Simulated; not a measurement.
Species: Fm V. Configuration: [Rn] 5f10 (the NIST ground configuration). Calculated with a radial shooting solver on a logarithmic mesh with Libxc functionals: scalar-relativistic Kohn-Sham, r2SCAN, spin-unpolarised, spherical densities, finite nucleus; meta-GGA in the generalised Kohn-Sham scheme; Fermi nuclear charge, rms radius 5.89 fm (estimated from 0.836 A^(1/3) + 0.57 fm).

Normalised radial functions P(r) = r R(r), r in bohr:

r,5s,5p
0.001201,0.2204,0.0105
0.001602,0.2544,0.0165
0.002154,0.2883,0.0260
0.002872,0.3159,0.0404
0.003831,0.3312,0.0622
0.005151,0.3240,0.0956
0.00687,0.2816,0.1424
0.009163,0.1911,0.2062
0.01222,0.0448,0.2862
0.01643,-0.1549,0.3757
0.02191,-0.3565,0.4437
0.02923,-0.4814,0.4458
0.0393,-0.4133,0.3152
0.05241,-0.0864,0.0226
0.0699,0.3949,-0.3661
0.09398,0.6857,-0.6223
0.1254,0.3698,-0.4233
0.1672,-0.4549,0.2479
0.2248,-0.9698,0.8562
0.2998,-0.3457,0.5998
0.3999,0.9512,-0.4820
0.5376,1.6303,-1.4184
0.717,1.2036,-1.3677
0.9564,0.4824,-0.7268
1.286,0.0992,-0.2143
1.715,0.0105,-0.0357
2.287,0.0005,-0.0029
3.075,0.0000,-0.0001
4.102,0.0000,0.0000

5s: eigenvalue -490.71 eV, 4 radial nodes at r = 0.0131, 0.0553, 0.144, 0.325 bohr, <r> = 0.568 bohr, 90 % of the charge inside 0.800 bohr. 5p: eigenvalue -336.46 eV, 3 radial nodes at r = 0.0533, 0.152, 0.356 bohr, <r> = 0.643 bohr, 90 % of the charge inside 0.912 bohr.

The calculation behind this took 0.16 s on one thread (processor not recorded).
